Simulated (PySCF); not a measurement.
## From a computed spectrum to the compound

A species of 9 atoms with charge 1 has these harmonic modes (PBE0, small Gaussian bases with core potentials, PySCF 2.14.0):

```
cm⁻¹  km/mol  symmetry
 124    30.1        b1
 210    10.9        a1
 256     0.0        a2
 319     3.9        b2
 403    39.8        b1
 408    48.5        a1
 496    36.2        b2
 829    15.6        b1
 922     5.3        a1
1032     4.7        b1
1038    10.1        a1
1060     0.0        a2
1154     0.1        b2
1355   168.4        b2
1407   145.9        a1
1500    92.6        b2
1570   433.6        b2
1700   509.4        a1
3111    23.7        a1
3111    15.5        b2
3250     2.9        a1
```

(1) Which species is it, and in which structure?

## Answers

(1) [Tm(mal)]+ (singlet in the valence; each metal's 4f electrons, 13 of them, lie in its core potential, out of spins and levels):
```xyz
9

Tm    0.0000    0.0000   -0.7569
O     1.4054    0.0000    0.9536
O    -1.4054    0.0000    0.9536
C     1.2347    0.0000    2.2149
C    -1.2347    0.0000    2.2149
C     0.0000    0.0000    2.8737
H     2.1492    0.0000    2.8352
H    -2.1492    0.0000    2.8352
H     0.0000    0.0000    3.9644
```
Ideal gas at 298.15 K and 1 bar: S = 342.9 J/(mol K), Cp = 91.9 J/(mol K), H − H(0 K) = 18.3 kJ/mol (rigid rotor, harmonic modes, spin degeneracy alone, that of the 4f electrons in the core included). An lcecp potential fixes the number of 4f electrons, so in runs with it no electron can move into or out of that shell.
 The answer isn't unique; the calculation gave this one.

Time and hardware: the PySCF run behind this (9 atoms in its input) took 2.1 min (wall time) on 2 threads of Intel Xeon Platinum 8488C (Sapphire Rapids). The host was shared, so the time is rough.
